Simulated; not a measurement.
The same redistribution along the group B, Al, Ga, In.

Program: an electronic-structure code. Geometries: PBE0-D4/def2-TZVP. ΔE: electronic, gas phase. CCSD(T)/CBS adds triple-zeta CCSD(T) − MP2 to the extrapolated MP2 energy (def2 sets, frozen cores). This one scheme is used for every species. DFT in def2-TZVPP. def2 core potentials past Kr. For Ga, In outer-core shells are correlated without core-valence functions, which leaves a few kJ/mol of doubt a bond. Scalar relativity is left out up to krypton. Each species was taken in one conformer, which may not be the lowest.

| reaction | revPBE-D4 (kcal/mol) | CCSD(T)/def2-SVP (kcal/mol) | CCSD(T)/CBS(def2) (kcal/mol) |
| --- | --- | --- | --- |
| `CNB(F)F` + `CC[SiH3]` → `CCB(F)F` + `CN[SiH3]` | 15.0 | 17.2 | 14.1 |
| `C[NH][Al]([F])[F]` + `CC[SiH3]` → `C[CH2][Al]([F])[F]` + `CN[SiH3]` | 9.6 | 11.3 | 10.2 |
| `C[NH][Ga]([F])[F]` + `CC[SiH3]` → `C[CH2][Ga]([F])[F]` + `CN[SiH3]` | -3.7 | 0.8 | -3.4 |
| `C[NH][In]([F])[F]` + `CC[SiH3]` → `C[CH2][In]([F])[F]` + `CN[SiH3]` | -10.0 | -7.9 | -10.2 |

Largest T1 diagnostic: 0.016, for `C[NH][In]([F])[F]`.

Wall-clock times of runs on species here (9 to 11 atoms): revPBE-D4/def2-TZVPP single point (10 runs), 1.4 to 3.8 s each; PBE0-D4/def2-TZVP vibrational analysis (10 runs), 89 s to 3.8 min each. They ran on 2 to 4 threads of Arm Neoverse V1 or Arm Neoverse V2 (where recorded). Some hosts were shared, so the times are rough. The program was a development build.
